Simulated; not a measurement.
N2+, configuration [He] 2s2 2p1. All-electron calculation, scalar-relativistic Kohn-Sham, LDA (Slater exchange, Perdew-Wang correlation), spin-polarised, spherical densities, point nucleus; open shells are filled with parallel spins first. Program: a radial shooting solver on a logarithmic mesh with Libxc functionals.

Normalised radial functions P(r) = r R(r), r in bohr:

```
   r/bohr * 1s up, o 1s down, + 2s down (the largest magnitude, 1.87, reaches the edge; | marks zero, & curves that meet)
 0.009744                             |+   &
   0.0119                             |+    &
  0.01465                             | +    &
   0.0179                             | +     &
  0.02186                             | +      *o
   0.0267                             |  +       &
  0.03287                             |  +         &
  0.04015                             |   +          &
  0.04904                             |    +            &
  0.06038                             |    +              &
  0.07375                             |     +               &
  0.09007                             |     +                 &
   0.1109                             |     +                   &
   0.1355                             |     +                    &
   0.1654                             |     +                    &
   0.2021                             |    +                    &
   0.2488                             |  +                   &
   0.3039                             |+                  &
   0.3712                           + |               &
    0.457                       +     |          &
   0.5582                    +        |      &
   0.6817                 +           |   &
   0.8394                +            | &
    1.025               +             |&
    1.252                +            &
    1.529                   +         &
    1.883                      +      &
      2.3                         +   &
    2.809                           + &
    3.459                            +&
    4.224                             &
```

1s up: eigenvalue -420.91 eV, 0 radial nodes, <r> = 0.231 bohr, 90 % of the charge inside 0.414 bohr. 1s down: eigenvalue -419.98 eV, 0 radial nodes, <r> = 0.231 bohr, 90 % of the charge inside 0.413 bohr. 2s down: eigenvalue -47.618 eV, 1 radial node at r = 0.318 bohr, <r> = 1.19 bohr, 90 % of the charge inside 1.86 bohr.

Run time: the calculation behind this took 0.09 s of wall time on one thread of Arm Neoverse N1. The host was shared with other jobs.
